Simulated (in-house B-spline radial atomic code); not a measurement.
Ionisation energies with and without relativity, with size and susceptibility from the Dirac run. Dirac energy differences include first-order Breit, QED and recoil terms. NIST's values go from ground level to ground level; the uncertainty of those that are theory runs from under 0.1 % in few-electron ions to several per cent in heavy many-electron ones. Computed with a radial B-spline atomic code at the basis-set limit: non-relativistic Hartree-Fock and Dirac-Hartree-Fock, averages of the configuration (point nuclei without relativity, finite nuclei with it).

For ions that NIST doesn't list, the configuration is carried over from the isoelectronic series.

| ion | configuration | configuration after | ionisation non-relativistic (eV) | ionisation Dirac Breit and QED (eV) | tabulated value (eV) | tabulated kind | radius at density 0.001 (bohr) | diamagnetic susceptibility (10⁻⁶ cm³/mol) |
| --- | --- | --- | --- | --- | --- | --- | --- | --- |
| P3+ | [Ne] 3s2 | [Ne] 3s1 | 49.69 | 49.80 | 51.44387 | measured | 3.102 | -7.053 |
| Co3+ | [Ar] 3d6 | [Ar] 3d5 | ? | ? | ? | semi-empirical | ? | ? |
| Xe3+ | [Kr] 4d10 5s2 5p3 | [Kr] 4d10 5s2 5p2 | ? | ? | ? | measured | ? | ? |
| Lu3+ | [Xe] 4f14 | [Xe] 4f13 | 48.18 | 41.91 | 45.249 | semi-empirical | 3.037 | -25.004 |
| Tl3+ | [Xe] 4f14 5d10 | [Xe] 4f14 5d9 | 51.77 | 50.20 | 51.14 | measured | 3.17 | -29.436 |
| Bi3+ | [Xe] 4f14 5d10 6s2 | [Xe] 4f14 5d10 6s1 | ? | ? | ? | measured | ? | ? |
| Am3+ | [Rn] 5f6 | [Rn] 5f5 | 41.73 | 33.80 | 36.8 | semi-empirical | 3.479 | -40.125 |
| Bk3+ | [Rn] 5f8 | [Rn] 5f7 | 44.94 | 36.25 | 36 | semi-empirical | 3.403 | -39.245 |
| Mt3+ | [Rn] 5f14 6d5 7s1 | [Rn] 5f14 6d5 | 29.59 | 37.42 | - | - | 3.75 | -44.097 |
| Fl3+ | [Rn] 5f14 6d10 7s1 | [Rn] 5f14 6d9 7s1 | 53.76 | 49.34 | - | - | 3.498 | -44.161 |

Question: Fill in the row of Co3+.

Answer: ionisation non-relativistic (eV): 53.44; ionisation Dirac Breit and QED (eV): 53.10; tabulated value (eV): 51.27; radius at density 0.001 (bohr): 2.654; diamagnetic susceptibility (10⁻⁶ cm³/mol): -10.245.

Question: Fill in the row of Xe3+.

Answer: ionisation non-relativistic (eV): 41.17; ionisation Dirac Breit and QED (eV): 41.46; tabulated value (eV): 42.2; radius at density 0.001 (bohr): 3.665; diamagnetic susceptibility (10⁻⁶ cm³/mol): -29.072.

Question: Fill in the row of Bi3+.

Answer: ionisation non-relativistic (eV): 37.78; ionisation Dirac Breit and QED (eV): 42.56; tabulated value (eV): 45.37; radius at density 0.001 (bohr): 3.501; diamagnetic susceptibility (10⁻⁶ cm³/mol): -32.711.

Timing: 40 timed runs behind this took 0.03 to 2.8 s of wall time each (median 0.49 s), on one thread (processor not recorded).
